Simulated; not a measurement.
Ti(OiPr)2Cl2 (C₆H₁₄Cl₂O₂Ti). The state is a singlet with charge 0. Geometry PBE-D4/def2-SVP.

```xyz
25

Ti   -0.0499    1.1537    1.1107
O     0.9236    1.1942   -0.3533
C     2.0249    0.7014   -1.1075
C     2.2453   -0.7791   -0.7915
C     3.2467    1.5692   -0.8090
H     1.7443    0.8109   -2.1820
H     2.5039   -0.9062    0.2810
H     3.0735   -1.1894   -1.4031
H     1.3312   -1.3699   -1.0028
H     3.0405    2.6301   -1.0530
H     3.5036    1.5031    0.2682
H     4.1191    1.2348   -1.4053
O    -0.9584   -0.3512    1.1626
C    -2.0035   -1.1712    0.6531
C    -2.1752   -0.9162   -0.8456
C    -3.2728   -0.8997    1.4594
H    -1.6804   -2.2274    0.8123
H    -2.4753    0.1385   -1.0213
H    -2.9576   -1.5785   -1.2668
H    -1.2286   -1.1056   -1.3910
H    -3.1007   -1.0977    2.5359
H    -3.5742    0.1617    1.3442
H    -4.1030   -1.5464    1.1116
Cl   -1.5365    2.8131    1.0579
Cl    1.3596    1.2279    2.8352
```

Single mean-field runs in def2-TZVP are fitted with def2-universal-jkfit.

Task: Estimate the orbital energies around the gap (eV) with HF/STO-3G, HF/def2-TZVP, PBE-D4/def2-SVP, PBE-D4/def2-TZVP, PBE0-D4/def2-SVP.

Result: 
| orbital | HF/STO-3G | HF/def2-TZVP | PBE-D4/def2-SVP | PBE-D4/def2-TZVP | PBE0-D4/def2-SVP |
| --- | --- | --- | --- | --- | --- |
| HOMO−13 | -13.38 | -14.62 | -9.10 | -9.21 | -10.73 |
| HOMO−12 | -13.29 | -14.51 | -9.03 | -9.13 | -10.63 |
| HOMO−11 | -13.25 | -14.31 | -8.94 | -9.03 | -10.51 |
| HOMO−10 | -13.17 | -14.14 | -8.83 | -8.91 | -10.37 |
| HOMO−9 | -11.90 | -14.00 | -8.58 | -8.75 | -10.17 |
| HOMO−8 | -11.38 | -13.66 | -8.34 | -8.51 | -9.92 |
| HOMO−7 | -11.16 | -13.15 | -7.98 | -8.13 | -9.55 |
| HOMO−6 | -11.03 | -13.03 | -7.88 | -8.05 | -9.44 |
| HOMO−5 | -10.96 | -12.89 | -7.68 | -7.85 | -9.24 |
| HOMO−4 | -10.87 | -12.77 | -7.51 | -7.69 | -9.06 |
| HOMO−3 | -10.82 | -12.75 | -7.50 | -7.65 | -9.05 |
| HOMO−2 | -9.77 | -12.03 | -6.93 | -7.13 | -8.43 |
| HOMO−1 | -9.68 | -11.93 | -6.85 | -7.03 | -8.34 |
| HOMO | -9.46 | -11.86 | -6.76 | -6.91 | -8.27 |
| LUMO | 6.99 | 1.85 | -2.86 | -2.98 | -2.15 |
| LUMO+1 | 7.51 | 2.13 | -2.82 | -2.95 | -2.12 |
| LUMO+2 | 7.65 | 2.21 | -2.38 | -2.51 | -1.71 |
| LUMO+3 | 8.15 | 2.67 | -1.82 | -1.95 | -1.12 |
| LUMO+4 | 8.84 | 2.85 | -1.52 | -1.68 | -0.85 |
| LUMO+5 | 10.68 | 2.97 | -0.16 | -0.28 | 0.49 |

Time and hardware: 5 timed runs behind this (inputs of 25 atoms) needed 3.6 to 4.8 s of wall time each (median 4.6 s), on one NVIDIA H100 GPU, with 2 threads of AMD EPYC 7R13. Of these: PBE0-D4/def2-SVP single point, 4.6 s; PBE-D4/def2-TZVP single point, 4.7 s; PBE-D4/def2-SVP single point, 4.8 s. Launch command: `dft run in.yaml --threads 2 --pin off --events-out ev --progress --plain --max-ram 32768MiB --backend cuda --devices 0, --max-vram 18GiB`. Each time covers all that its run computed. The hosts and some GPUs were shared, and the program was a development build.
